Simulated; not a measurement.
**Question.** Name a neutral molecule of Al, B, C, Cl, N, O and H with HOMO energy (B3LYP/def2-TZVPP) between -7.90 and -7.60 eV and LUMO energy (PBE0/def2-TZVPP) between -1.15 and -0.85 eV (PBE0-D4/def2-TZVP geometry).

**Answer.** `ClB1[NH][AlH][CH2]O1` (-7.61 eV, -1.08 eV). Other molecules can fit too; these were computed, each in one conformer that needn't be the lowest.

B3LYP here is the variant with VWN-RPA as its local correlation; programs differ in this.

Wall time of a run on this molecule: PBE0-D4/def2-TZVP vibrational analysis, 2.7 min. It ran on 4 threads of Arm Neoverse V2. Shared host; development build.
